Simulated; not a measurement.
Ideal-gas functions of `C#C[SiH](F)F` at 298.15 K and 1 bar, from a frequency run at PBE0-D4/def2-TZVP.

Molar mass 92.12 g/mol, point group Cs (symmetry number 1), electronic degeneracy 1, moments of inertia 72.705, 173.228, 224.304 u Å². Harmonic wavenumbers (cm⁻¹, unscaled): 132, 170, 299, 355, 422, 653, 750, 753, 834, 840, 907, 975, 2177, 2313, 3462.

Use S(trans) = R[1.5 ln M + 2.5 ln T − 1.1517]; rotational temperatures θ = 24.2544 K / I; S(rot) = R[ln(√π/σ · √(T³/θAθBθC)) + 1.5]; for each mode x = 1.438777 ν̃/T, S = R[x/(eˣ − 1) − ln(1 − e⁻ˣ)] and H = RT x/(eˣ − 1); 1 cm⁻¹ = 0.0119627 kJ/mol; R = 8.31446 J/(mol·K).

**Question.** By hand: the entropy, in J/(mol·K).

**Answer.** Translation 165.3. Rotation: θ = 0.3336, 0.14, 0.1081 K, giving 110.3. Vibration, mode by mode: 12.20, 10.19, 5.95, 4.79, 3.70, 1.54, 1.05, 1.04, 0.76, 0.74, 0.57, 0.43, 0.00, 0.00, 0.00, in all 43.0. Electronic 0.0. Sum 318.6 J/(mol·K).

**Question.** By hand: H − E and G − E in kJ/mol, counted from the electronic energy.

**Answer.** Zero-point energy ½ × 15042 × 0.0119627 = 90.0; thermal vibration 7.6; translation, rotation and pV give 4 RT = 9.9. H − E = 107.5 kJ/mol, and G − E = 107.5 − 298.15 × 318.6/1000 = 12.5 kJ/mol.

Vibration gives 13 % of the entropy, 12.2 J/(mol·K) of it from the mode under 150 cm⁻¹: soft modes count most, and the harmonic formula is weakest for them.

Wall times of runs on this molecule (7 atoms): PBE0-D4/def2-TZVP relaxation, 23 s; PBE0-D4/def2-TZVP vibrational analysis, 67 s. They ran on 2 threads (processor not recorded). The program was a development build.
